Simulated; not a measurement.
`CB/C=C/[SiH3]` + `F/C(Br)=C/Br` → `F/C(Br)=C\[SiH3]` + `CB/C=C/Br`  (formal exchange of groups at the Si–C bond)

Isolated molecules relaxed with PBE0-D4/def2-TZVP; ΔE leaves out vibrations. CBS: MP2 limit from def2 TZ/QZ plus the TZ coupled-cluster correction, frozen cores. Double bonds are as drawn, so ΔE can hold a change between cis and trans. Functionals use def2-TZVPP. For Br outer-core shells are correlated without core-valence functions, which leaves a few kJ/mol of doubt a bond. Scalar relativity is left out up to krypton. One conformer a species, not always the lowest.

```csv
level,ΔE (kJ/mol)
ωB97X-V,-38.2
HF/def2-TZVPP,-40.8
MP2/def2-TZVPP,-41.4
CCSD(T)/def2-TZVPP,-39.2
HF/def2-QZVPP,-40.4
SCS-MP2/def2-QZVPP,-39.1
HF/CBS(def2),-40.3
MP2/CBS(def2),-40.1
```

(1) What does CCSD(T)/CBS give? (Best estimate.)

Largest T1 diagnostic among the species: 0.011.

Answers

(1) The calculation gave: -37.9 kJ/mol. The listed levels differ from it by -0.3, -2.9, -3.5, -1.3, -2.5, -1.2, -2.4, -2.2 kJ/mol.

CCSD(T)/CBS has its own doubt, a few kJ/mol and more with outer-core shells, so smaller differences from it don't rank the levels.

Wall-clock times of runs on species here (6 to 14 atoms): PBE0-D4/def2-TZVPP single point (4 runs), 2.3 to 6 s each; CCSD(T)/def2-TZVPP single point (4 runs), 1.8 to 4.6 min each. They ran on 4 threads of various Arm Neoverse and Intel Xeon processors. The hosts were shared with other jobs. The program was a development build.
